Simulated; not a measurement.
Values are calculated unless marked as measured or tabulated.
Sg+, configuration [Rn] 5f14 6d3 7s2.

Code: a radial shooting solver on a logarithmic mesh with Libxc functionals. Model: scalar-relativistic Kohn-Sham, PBE, spin-polarised, spherical densities, point nucleus; open shells are filled with parallel spins first (spin-orbit coupling, left out, can overturn this in heavy ions).

Energy parts (eV):
part                       energy
total                 -1102986.43
kinetic                1412521.65
electron-nucleus      -2897267.42
Hartree                 398495.19
exchange-correlation    -16735.85

Orbitals (lengths in bohr, moments of r in powers of bohr; r(90%) holds 90 % of the orbital's charge):
1s up: occ. 1; eigenvalue (eV) -166544.0; <r> 0.01081; <r^4> 8.657e-08; r(90%) 0.0204
1s down: occ. 1; eigenvalue (eV) -166544.0; <r> 0.01081; <r^4> 8.657e-08; r(90%) 0.0204
2s up: occ. 1; eigenvalue (eV) -33020.80; <r> 0.04540; <r^4> 0.00001096; r(90%) 0.0716
2s down: occ. 1; eigenvalue (eV) -33020.73; <r> 0.04540; <r^4> 0.00001096; r(90%) 0.0716
2p up: occ. 3; eigenvalue (eV) -25606.98; <r> 0.04466; <r^4> 0.00001217; r(90%) 0.0734
2p down: occ. 3; eigenvalue (eV) -25606.92; <r> 0.04466; <r^4> 0.00001217; r(90%) 0.0734
3s up: occ. 1; eigenvalue (eV) -8707.986; <r> 0.1180; <r^4> 0.0003880; r(90%) 0.174
3s down: occ. 1; eigenvalue (eV) -8707.969; <r> 0.1180; <r^4> 0.0003880; r(90%) 0.174
3p up: occ. 3; eigenvalue (eV) -6715.629; <r> 0.1263; <r^4> 0.0005381; r(90%) 0.189
3p down: occ. 3; eigenvalue (eV) -6715.612; <r> 0.1263; <r^4> 0.0005381; r(90%) 0.189
3d up: occ. 5; eigenvalue (eV) -5387.690; <r> 0.1159; <r^4> 0.0004272; r(90%) 0.179
3d down: occ. 5; eigenvalue (eV) -5387.651; <r> 0.1159; <r^4> 0.0004272; r(90%) 0.179
4s up: occ. 1; eigenvalue (eV) -2408.954; <r> 0.2524; <r^4> 0.007362; r(90%) 0.361
4s down: occ. 1; eigenvalue (eV) -2408.905; <r> 0.2524; <r^4> 0.007362; r(90%) 0.361
4p up: occ. 3; eigenvalue (eV) -1764.045; <r> 0.2796; <r^4> 0.01138; r(90%) 0.403
4p down: occ. 3; eigenvalue (eV) -1764.002; <r> 0.2796; <r^4> 0.01138; r(90%) 0.403
4d up: occ. 5; eigenvalue (eV) -1257.962; <r> 0.2887; <r^4> 0.01388; r(90%) 0.425
4d down: occ. 5; eigenvalue (eV) -1257.909; <r> 0.2887; <r^4> 0.01388; r(90%) 0.425
4f up: occ. 7; eigenvalue (eV) -766.5833; <r> 0.2762; <r^4> 0.01323; r(90%) 0.421
4f down: occ. 7; eigenvalue (eV) -766.5344; <r> 0.2762; <r^4> 0.01323; r(90%) 0.421
5s up: occ. 1; eigenvalue (eV) -591.1948; <r> 0.5046; <r^4> 0.1127; r(90%) 0.710
5s down: occ. 1; eigenvalue (eV) -591.0737; <r> 0.5047; <r^4> 0.1127; r(90%) 0.710
5p up: occ. 3; eigenvalue (eV) -380.9872; <r> 0.5795; <r^4> 0.2007; r(90%) 0.821
5p down: occ. 3; eigenvalue (eV) -380.8871; <r> 0.5795; <r^4> 0.2007; r(90%) 0.821
5d up: occ. 5; eigenvalue (eV) -202.2700; <r> 0.6618; <r^4> 0.3665; r(90%) 0.957
5d down: occ. 5; eigenvalue (eV) -202.1744; <r> 0.6616; <r^4> 0.3655; r(90%) 0.957
5f up: occ. 7; eigenvalue (eV) -38.8638; <r> 0.8644; <r^4> 1.471; r(90%) 1.34
5f down: occ. 7; eigenvalue (eV) -38.5405; <r> 0.8589; <r^4> 1.411; r(90%) 1.33
6s up: occ. 1; eigenvalue (eV) -100.6066; <r> 1.079; <r^4> 2.403; r(90%) 1.53
6s down: occ. 1; eigenvalue (eV) -99.9688; <r> 1.074; <r^4> 2.356; r(90%) 1.52
6p up: occ. 3; eigenvalue (eV) -49.8285; <r> 1.370; <r^4> 6.624; r(90%) 1.97
6p down: occ. 3; eigenvalue (eV) -48.5217; <r> 1.360; <r^4> 6.445; r(90%) 1.96
6d up: occ. 3; eigenvalue (eV) -12.5248; <r> 2.142; <r^4> 49.78; r(90%) 3.27
6d down: occ. 0; eigenvalue (eV) -10.7452; <r> 2.187; <r^4> 57.79; r(90%) 3.39
7s up: occ. 1; eigenvalue (eV) -14.8662; <r> 2.750; <r^4> 106.8; r(90%) 3.96
7s down: occ. 1; eigenvalue (eV) -13.3344; <r> 2.827; <r^4> 122.3; r(90%) 4.11
7p up: occ. 0; eigenvalue (eV) -7.1457; <r> 3.921; <r^4> 458.1; r(90%) 5.73
7p down: occ. 0; eigenvalue (eV) -6.3395; <r> 4.126; <r^4> 570.5; r(90%) 6.06

The highest occupied level is 6d up at -12.525 eV. For comparison, the ionisation energy in NIST's Atomic Spectra Database is 17.1 eV (semi-empirical). In exact Kohn-Sham theory the highest level is minus the ionisation energy, but local and semilocal functionals leave it too shallow, through self-interaction and a potential that decays too fast; potentials with the right tail come closer. Spin moment in Bohr magnetons: 3. The density falls to 0.001 e/bohr^3 at r = 4.43 bohr.

The run behind this took 0.5 s of wall time on one thread (processor not recorded).
